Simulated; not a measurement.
Reactions of `[CH3][Zn][SiH2]Cl`.

Isolated molecules relaxed with PBE0-D4/def2-TZVP; ΔE leaves out vibrations. CBS: MP2 limit from def2 TZ/QZ plus the TZ coupled-cluster correction, frozen cores. This one scheme is used for every species, atoms too. Open shells (•) are unrestricted, without spin–orbit coupling. Spin–orbit coupling would lower the free atoms: a little for C, Cl, Si. Elements past krypton have def2 core potentials. For Te outer-core shells are correlated without core-valence functions, so the limit isn't a true one: a few kJ/mol of doubt a bond, and 10 to 20 or more in all where bonds break to atoms. Scalar relativity is left out up to krypton. One conformer a species, not always the lowest. Close contacts that the SMILES don't draw, and that count in the energies: S···B 2.15 Å in `CBCS`.

Q: Order these by ΔE at CCSD(T)/CBS, lowest first. (An estimate is asked.)
A. `[CH3][Zn][SiH2]Cl` + `C#CO` → `C#C[O][Zn][CH3]` + `[SiH3]Cl`
B. `[CH3][Zn][SiH2]Cl` + H₂Te → `[CH3][Zn][TeH]` + `[SiH3]Cl`
C. `[CH3][Zn][SiH2]Cl` → `[SiH]Cl` + `[CH3][ZnH]`
D. `[CH3][Zn][SiH2]Cl` + `FCS` → `FCS[SiH2]Cl` + `[CH3][ZnH]`
E. `[CH3][Zn][SiH2]Cl` → C• + Cl• + 5 H• + Si• + Zn (atom)
F. `[CH3][Zn][SiH2]Cl` + `CBCS` → `CBCSC` + `Cl[SiH2][ZnH]`
G. `[CH3][Zn][SiH2]Cl` + `C#COC` → `C#COCC` + `Cl[SiH2][ZnH]`

A: B (-111.6 kJ/mol), A (-68.0 kJ/mol), D (-36.3 kJ/mol), G (+19.6 kJ/mol), F (+53.3 kJ/mol), C (+218.7 kJ/mol), E (+2670.6 kJ/mol).

Largest T1 diagnostic: 0.017, for Zn (atom).

Wall-clock times of runs on species here (3 to 14 atoms): PBE0-D4/def2-TZVP relaxation (15 runs), 1.4 to 55 s each on 2 to 4 threads, plus one NVIDIA H100 GPU for one of the runs; PBE0-D4/def2-TZVP vibrational analysis (12 runs), 1.5 s to 3.9 min each on 2 to 4 threads, plus one NVIDIA H100 GPU for one of the runs. They ran on various AMD EPYC, Arm Neoverse and Intel Xeon processors (where recorded). Some hosts and some GPUs were shared, so the times are rough. The program was a development build.
